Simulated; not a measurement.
Ac2+, configuration [Rn] 7s1.

Calculated with a radial shooting solver on a logarithmic mesh with Libxc functionals: Dirac Kohn-Sham, PBEsol, spin-unpolarised, spherical densities, finite nucleus; Fermi nuclear charge, rms radius 5.6697 fm.

Energy parts (hartree):
| part | energy |
|---|---|
| total | -25766.3613 |
| kinetic | 30990.0574 |
| electron-nucleus | -65953.5589 |
| Hartree | 9640.5665 |
| exchange-correlation | -443.4262 |

Orbitals (lengths in bohr, moments of r in powers of bohr; <r^-3> diverges for s and p1/2; r(max) is where P^2 peaks):
| orbital | occ. | eigenvalue (hartree) | <1/r> | <r^-3> | r(max) | <r> |
|---|---|---|---|---|---|---|
| 1s1/2 | 2 | -3922.494 | 115.6 | - | 0.008620 | 0.01434 |
| 2s1/2 | 2 | -723.8655 | 29.02 | - | 0.05106 | 0.05947 |
| 2p1/2 | 2 | -697.8903 | 29.00 | - | 0.03672 | 0.04833 |
| 2p3/2 | 4 | -578.5370 | 21.93 | 31320 | 0.04527 | 0.05815 |
| 3s1/2 | 2 | -180.8596 | 10.59 | - | 0.1439 | 0.1547 |
| 3p1/2 | 2 | -168.9253 | 10.51 | - | 0.1334 | 0.1455 |
| 3p3/2 | 4 | -141.6760 | 8.647 | 7656 | 0.1505 | 0.1633 |
| 3d3/2 | 4 | -122.3074 | 8.551 | 1358 | 0.1160 | 0.1411 |
| 3d5/2 | 6 | -116.6826 | 8.162 | 1064 | 0.1206 | 0.1463 |
| 4s1/2 | 2 | -45.30054 | 4.534 | - | 0.3211 | 0.3377 |
| 4p1/2 | 2 | -39.95695 | 4.427 | - | 0.3172 | 0.3366 |
| 4p3/2 | 4 | -32.97319 | 3.784 | 1979 | 0.3508 | 0.3725 |
| 4d3/2 | 4 | -24.33075 | 3.600 | 326.3 | 0.3393 | 0.3710 |
| 4d5/2 | 6 | -23.03558 | 3.463 | 249.2 | 0.3492 | 0.3820 |
| 4f5/2 | 6 | -11.70658 | 3.180 | 59.83 | 0.2998 | 0.3761 |
| 4f7/2 | 8 | -11.38035 | 3.129 | 56.22 | 0.3042 | 0.3817 |
| 5s1/2 | 2 | -10.11982 | 1.982 | - | 0.6752 | 0.7150 |
| 5p1/2 | 2 | -8.10311 | 1.870 | - | 0.6975 | 0.7478 |
| 5p3/2 | 4 | -6.53249 | 1.634 | 442.8 | 0.7699 | 0.8280 |
| 5d3/2 | 4 | -3.58294 | 1.403 | 58.33 | 0.8440 | 0.9448 |
| 5d5/2 | 6 | -3.35558 | 1.353 | 43.93 | 0.8687 | 0.9744 |
| 6s1/2 | 2 | -1.99647 | 0.8285 | - | 1.463 | 1.596 |
| 6p1/2 | 2 | -1.43183 | 0.7314 | - | 1.608 | 1.789 |
| 6p3/2 | 4 | -1.17672 | 0.6403 | 70.24 | 1.798 | 2.007 |
| 7s1/2 | 1 | -0.53809 | 0.3440 | - | 3.400 | 3.693 |

The highest occupied level is 7s1/2 at -14.642 eV. The electron density at the nucleus is 4.839e+06 e/bohr^3.

Run time: the calculation behind this needed 0.25 s (wall time) on one thread (processor not recorded).
